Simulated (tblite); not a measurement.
Species: C6H6ClO2 (doublet state).
Structure used (GFN2-xTB), in Å, numbered top down from 1:
```
atom  x, y, z in Å
O1    -2.3422    1.0107    0.3143
C2    -1.0602    0.5936    0.1196
C3    -0.7720   -0.7427    0.2814
O4    -1.7647   -1.6057    0.6302
C5     0.6052   -1.2898    0.0876
C6     1.6131   -0.2570   -0.2932
C7     1.2593    1.0404   -0.4342
Cl8    2.4597    2.2102   -0.8754
C9    -0.0520    1.5003   -0.2378
H10   -2.3927    1.9626    0.1675
H11   -1.4166   -2.5023    0.7013
H12    0.5810   -2.0781   -0.6842
H13    0.9330   -1.7948    1.0124
H14    2.6270   -0.5850   -0.4488
H15   -0.2824    2.5455   -0.3625
```

Calculated harmonic vibrations of the isolated species, GFN2-xTB (tblite), most abundant isotopes, no scaling. This tight-binding method is rough: wavenumbers can miss measured ones by several per cent, in bad cases by 10 to 20. One conformer, not necessarily the lowest. Open shells enter through the occupations alone, without spin polarisation, and single modes of such species can be off by tens of per cent.

Harmonic wavenumbers (cm⁻¹): 83.7, 170.6, 211.0, 224.6, 274.6, 305.0, 338.0, 339.5, 379.7, 445.4, 506.3, 525.0, 554.1, 599.1, 708.8, 724.5, 771.1, 872.4, 898.5, 1036.3, 1058.7, 1130.2, 1130.5, 1142.4, 1197.7, 1242.2, 1274.8, 1339.0, 1350.4, 1424.8, 1428.9, 1537.2, 1604.3, 2784.6, 2842.6, 3110.6, 3116.7, 3519.9, 3525.3.

A = 2902, B = 868.5, C = 671.2 MHz; mass 145.006 u (most abundant isotopes); point group Cs, symmetry number 1; spin multiplicity 2.

Question: What is the zero-point energy?

Answer: Half the sum of the wavenumbers: 22864 cm⁻¹ = 65.37 kcal/mol.

Question: Give the ideal-gas entropy at 200 K and 1 bar in the rigid-rotor, harmonic-oscillator model (classical rotation).

Answer: Translation 38.87, rotation 28.44, vibration 12.26, spin (R ln 2) 1.38: S = 80.9 cal/(mol K).

Question: And Cp and H(200 K) − H(0)?

Answer: Cp = 26.17 cal/(mol K), of which vibrations give 18.22 (their classical limit is 39 R = 77.5); H(200 K) − H(0) = 3.14 kcal/mol without the zero-point energy, 1.55 from vibrations.

Question: Which modes carry the vibrational entropy at 200 K?

Answer: 83.7 cm⁻¹: 3.03; 170.6 cm⁻¹: 1.70; 211.0 cm⁻¹: 1.34; 224.6 cm⁻¹: 1.24; 274.6 cm⁻¹: 0.93; 305.0 cm⁻¹: 0.78 cal/(mol K); the other 33 give 3.25 together.

Question: Blend soft modes into free rotors: weight 1/[1 + (100 cm⁻¹/ν̃)⁴] for the oscillator and the rest for a rotor with moment μB/(μ + B), μ = h/(8π²ν), B = 10⁻⁴⁴ kg m². What vibrational entropy results?

Answer: 12.08 cal/(mol K) in place of 12.26, which changes −T·S at 200 K by +0.03 kcal/mol.

Hindered rotation and anharmonicity are outside this model. Other conformers, if any are populated, would add a mixing term that is left out.

The GFN2-xTB harmonic vibrations run behind this (15 atoms in its input) took 0.58 s of wall time on one thread of Arm Neoverse V1, with a peak memory of 0.18 GiB. The host was shared with other jobs.
